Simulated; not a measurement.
All-electron atom: Ra+ in [Rn] 6d1 (not the ground configuration). Calculated with a radial shooting solver on a logarithmic mesh with Libxc functionals: scalar-relativistic Kohn-Sham, PBE, spin-polarised, spherical densities, point nucleus; open shells are filled with parallel spins first (spin-orbit coupling, left out, can overturn this in heavy ions).

Unscreened Slater integrals over Kohn-Sham orbitals (eV). They are taken over the spin-up orbitals.

\begin{tabular}{lr}
integral & value \\ \hline
F0(6d,6d) & 6.7425 \\
F2(6d,6d) & 3.4962 \\
F4(6d,6d) & 2.2911 \\
F0(6d,6p) & 8.1759 \\
F2(6d,6p) & 3.5287 \\
G1(6d,6p) & 3.5563 \\
G3(6d,6p) & 2.2152 \\
F0(6d,6s) & 8.4734 \\
G2(6d,6s) & 1.5537 \\
F0(6d,5d) & 8.8387 \\
F2(6d,5d) & 1.5715 \\
F4(6d,5d) & 0.61452 \\
G0(6d,5d) & 0.26728 \\
G2(6d,5d) & 0.34326 \\
G4(6d,5d) & 0.28927 \\
F0(6p,6p) & 11.670 \\
F2(6p,6p) & 6.3613 \\
F0(6p,6s) & 12.825 \\
G1(6p,6s) & 7.9547 \\
F0(6p,5d) & 14.322 \\
F2(6p,5d) & 4.6432 \\
G1(6p,5d) & 1.4681 \\
G3(6p,5d) & 1.3554 \\
F0(6s,6s) & 14.579 \\
F0(6s,5d) & 17.216 \\
G2(6s,5d) & 3.1280 \\
F0(5d,5d) & 24.596 \\
F2(5d,5d) & 13.029 \\
F4(5d,5d) & 8.8307 \\
\end{tabular}

Derived for the open shells (J is the average intra-shell exchange parameter used in DFT+U). 6d: Racah B = F2/49 - 5 F4/441 = 0.04537 eV, C = 35 F4/441 = 0.1818 eV, C/B = 4.01, F4/F2 = 0.655, J = (F2 + F4)/14 = 0.4134 eV.

The run behind this took 0.45 s of wall time on one thread (processor not recorded).
